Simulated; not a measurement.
Trial structure: SiCF4, start arrangement: direct bond, ends staggered.

```xyz
6

Si     0.0000     0.0000    -0.8767
C      0.0000     0.0000     0.9933
F      1.4549     0.0000    -1.7167
F     -1.4549     0.0000    -1.7167
F      0.0000     1.1518     1.6583
F      0.0000    -1.1518     1.6583
```
Charge 0, spin multiplicity 1.

Method: PBE-D3(BJ)/def2-TZVP, restricted.

After 11 energy evaluations the energy has fallen by 60.2 kcal/mol and the network of the start is kept, and the end is planar, 5 bonds (1 C with 3 neighbours, 4 F with 1 neighbour, 1 Si with 3 neighbours). The end point (C2v): first-order saddle, 302i cm⁻¹. The lowest imaginary mode moves mainly Si1, C2, F3, F4. The symmetry of the start probably held the run here.
Pushed off the saddle, the structure relaxes by a further 10.2 kcal/mol and now the bonds are those of the previous point: three-dimensional, 5 bonds (1 C with 3 neighbours, 4 F with 1 neighbour, 1 Si with 3 neighbours) (now against before: C–Si 1.89 against 1.71 Å; sorted bond angles differing by up to 17°; F–C–Si–F torsions 54/169° against 0/180°). The end point (Cs): minimum.

Final geometry:
Bonds (Å): Si1–C2 1.891, Si1–F3 1.614, Si1–F4 1.614, C2–F5 1.328, C2–F6 1.328; angles (°): C2–Si1–F3 107.7, C2–Si1–F4 107.7, F3–Si1–F4 106.5, Si1–C2–F5 119.3, Si1–C2–F6 119.3, F5–C2–F6 108.6.

Another start of this set ends 8.59 kcal/mol lower at this level (F[C][Si](F)(F)F; Cs). Bonds are judged by distance (1.2 times the sum of covalent radii, 1.32 for bridging hydrogen, 1.5 where pieces are held stiffly; atoms across a flat four-ring of two O, N, S or halogen bridges, and doubly bridged s-block atoms, are not joined).
